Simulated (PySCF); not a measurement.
**Spinor energies of Fm⁷⁵⁺ (fermium, charge +75)**

Start: [Ar] 3d7; 3d3/2 filled at m_j = -3/2, -1/2, +1/2, +3/2; 3d5/2 filled at m_j = +1/2, +3/2, +5/2. Calculated with PySCF 2.14 in an even-tempered Gaussian basis (15 s from 29 bohr⁻², ratio 2.8; 13 p from 38 bohr⁻², ratio 2.8; 8 d from 38 bohr⁻², ratio 2.8; 3 f from 130 bohr⁻², ratio 3): generalised Hartree-Fock with the X2C-1e Hamiltonian and a Gaussian nucleus; one run each with spin-orbit coupling (SO) switched off, then screened by Boettger's factors.

```json
{"spinor shell": "1s1/2", "electrons": "2", "ε, spin-free (eV)": "-148720.4", "ε, screened SO (eV)": "-148581.0", "weight of nominal j (screened SO)": "1.000", "rms radius, screened SO (bohr)": "0.0133"}
{"spinor shell": "2s1/2", "electrons": "2", "ε, spin-free (eV)": "-33456.9", "ε, screened SO (eV)": "-33409.4", "weight of nominal j (screened SO)": "1.000", "rms radius, screened SO (bohr)": "0.0541"}
{"spinor shell": "2p1/2", "electrons": "2", "ε, spin-free (eV)": "-28097.9", "ε, screened SO (eV)": "-32524.2", "weight of nominal j (screened SO)": "1.000", "rms radius, screened SO (bohr)": "0.0449"}
{"spinor shell": "2p3/2", "electrons": "4", "ε, spin-free (eV)": "-28097.9", "ε, screened SO (eV)": "-26623.3", "weight of nominal j (screened SO)": "1.000", "rms radius, screened SO (bohr)": "0.0553"}
{"spinor shell": "3s1/2", "electrons": "2", "ε, spin-free (eV)": "-12482.4", "ε, screened SO (eV)": "-12468.0", "weight of nominal j (screened SO)": "1.000", "rms radius, screened SO (bohr)": "0.135"}
{"spinor shell": "3p1/2", "electrons": "2", "ε, spin-free (eV)": "-10965.2", "ε, screened SO (eV)": "-12101.1", "weight of nominal j (screened SO)": "1.000", "rms radius, screened SO (bohr)": "0.128"}
{"spinor shell": "3p3/2", "electrons": "4", "ε, spin-free (eV)": "-10965.2", "ε, screened SO (eV)": "-10571.9", "weight of nominal j (screened SO)": "1.000", "rms radius, screened SO (bohr)": "0.147"}
{"spinor shell": "3d3/2", "electrons": "4", "ε, spin-free (eV)": "-9907.6", "ε, screened SO (eV)": "-10075.7", "weight of nominal j (screened SO)": "0.999", "rms radius, screened SO (bohr)": "0.125"}
{"spinor shell": "3d5/2", "electrons": "3", "ε, spin-free (eV)": "-9907.6", "ε, screened SO (eV)": "-9783.5", "weight of nominal j (screened SO)": "0.999", "rms radius, screened SO (bohr)": "0.130"}
```

```json
{"quantity": "E (hartree)", "spin-free": "-28629.61682", "screened SO": "-28788.71775"}
{"quantity": "M_J", "spin-free": "9/2", "screened SO": "9/2"}
{"quantity": "⟨J²⟩", "spin-free": "24.750", "screened SO": "24.750"}
{"quantity": "⟨L²⟩", "spin-free": "12.000", "screened SO": "16.869"}
{"quantity": "⟨S²⟩", "spin-free": "3.750", "screened SO": "2.548"}
```

Each row is a mean over spinors that exchange with the open shell spreads, by up to 57.198 eV (3p3/2).

Breit and QED terms are absent; they matter most for the inner s and p1/2 levels.

Densities and radii are taken from the X2C orbitals without a picture-change correction, which distorts them close to the nucleus.

Without spin-orbit coupling the j labels of p, d and f shells carry no meaning; the spin-free column gives the mean over the occupied spinors of each nl shell.

Cost: of two timed runs behind this, the shorter took 6.5 s of wall time and the longer 13 s, on one thread of Intel Xeon Platinum 8375C. The hosts were shared with other jobs, which can slow a run. Work shared with other runs, such as the integrals, isn't counted.
